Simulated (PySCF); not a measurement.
Compound: fac-MoCl3(NCMe)3, C₆H₉Cl₃MoN₃ (quartet state).
Bonds: Mo1–Cl2, Mo1–N3, Mo1–Cl9, Mo1–N10, Mo1–Cl16, Mo1–N17, N3–C4, C4–C5, N10–C11, C11–C12, N17–C18, C18–C19. Hydrogens: H6, H7, H8 on C5; H13, H14, H15 on C12; H20, H21, H22 on C19.

Level of theory: PBE0-D3(BJ)/def2-SVP geometry optimisation, gas phase, def2 core potentials past Kr in PySCF.

(1) What internal coordinates does the optimisation give?

Results:

(1) 
```
                      bond  length (Å)
Mo1–Cl2, Mo1–Cl9, Mo1–Cl16       2.373
  Mo1–N3, Mo1–N10, Mo1–N17       2.141
   N3–C4, N10–C11, N17–C18       1.154
   C4–C5, C11–C12, C18–C19       1.446
    C5–H6 and 8 like bonds       1.100
```

Bonds in one row agree within 0.01 Å and their mean is given. A selection of angles:
```
      angle  degrees
 Cl2–Mo1–N3    177.2
Cl2–Mo1–Cl9     96.4
Cl2–Mo1–N10     85.5
 N3–Mo1–N10     92.8
 N3–Mo1–N17     92.4
  Mo1–N3–C4    167.2
   N3–C4–C5    177.5
```

All 3 Cl–Mo bonds measure 2.373 to 2.374 Å. All 3 Mo–N bonds measure 2.140 to 2.141 Å. Mo1 (molybdenum bonded to 3 Cl and 3 N) is octahedral (the three widest angles are 177.3°, 177.2° and 177.2°, the others run from 85.2° to 96.4°). All 3 C–N bonds measure 1.154 Å. All 3 C–C bonds measure 1.445 to 1.446 Å.

PBE0-D3(BJ)/def2-SVP frequencies: not computed here. ⟨S²⟩ = 3.771 (exact for a quartet: 3.75).

Hardware: an AMD EPYC with one thread, shared host with 64 logical CPUs at a one-minute load of 59. Cost: 1.8 h of wall time, 2.0 GiB resident at most. This is the geometry optimisation.
